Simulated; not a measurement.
## Match the barriers

Saddle point of CH₁₀N₂Si, singlet (SiN₂H₆ ([NH2][SiH2][NH2]) + CH₄ → CH₇NSi ([CH3][SiH2][NH2]) + NH₃; bonds formed: Si1–C7, N2–H6; bonds broken: Si1–N2, H6–C7), PBE0-D4/def2-TZVP structure:

| atom | x (Å) | y (Å) | z (Å) |
| --- | --- | --- | --- |
| Si1 | -0.4651 | 0.1538 | 0.5525 |
| N2 | 0.5224 | -1.3450 | -0.0975 |
| H3 | -1.7471 | -0.6143 | 0.5628 |
| H4 | -0.9322 | 1.5827 | 0.5602 |
| N5 | 0.5194 | 0.3345 | 1.9520 |
| H6 | 0.2131 | -0.5189 | -1.0499 |
| C7 | -0.2450 | 0.6603 | -1.6361 |
| H8 | 1.5108 | -1.4144 | 0.1083 |
| H9 | 0.0757 | -2.2498 | -0.0280 |
| H10 | 0.4300 | 1.1533 | 2.5298 |
| H11 | 1.0237 | -0.4098 | 2.4030 |
| H12 | 0.0227 | 0.1631 | -2.5814 |
| H13 | -1.2960 | 0.9449 | -1.7176 |
| H14 | 0.3675 | 1.5598 | -1.5579 |

Computed with an electronic-structure code (basis: def2-TZVPP, with def2-QZVPP for the basis limit); correlated methods freeze the cores. Extrapolation: Hartree–Fock as exp(−7.88 √X), correlation as X^−2.97. Four methods, as single points on the PBE0-D4 structures, gave these electronic barriers from the start structure: 56.05, 60.66, 71.68, 87.55 kcal/mol.

Task: The methods were, in alphabetical order, BHLYP-D4, HF, PBE-D4, r2SCAN-D4. Which gave which? (Judge from chemistry; the calculation decides.)

Result: By the calculation: PBE-D4 56.05; r2SCAN-D4 60.66; BHLYP-D4 71.68; HF 87.55 kcal/mol. For comparison, CCSD(T) at an estimated basis limit (MP2 extrapolated from triple and quadruple zeta, plus CCSD(T) − MP2 in triple zeta) gives 66.29 kcal/mol.

T1 diagnostic: at most 0.011.

Labels in which every atom is bracketed show which atoms are joined, not bond orders.

For scale, one of the runs: CCSD(T)/def2-TZVPP, 275 basis functions, launched by `dft run in.yaml --threads 8 --pin off --events-out ev --progress --plain --max-ram 19148MiB`. Hardware: 8 CPU threads of an Arm Neoverse V1, shared host. Wall time 110 s; peak host memory 7.5 GiB.
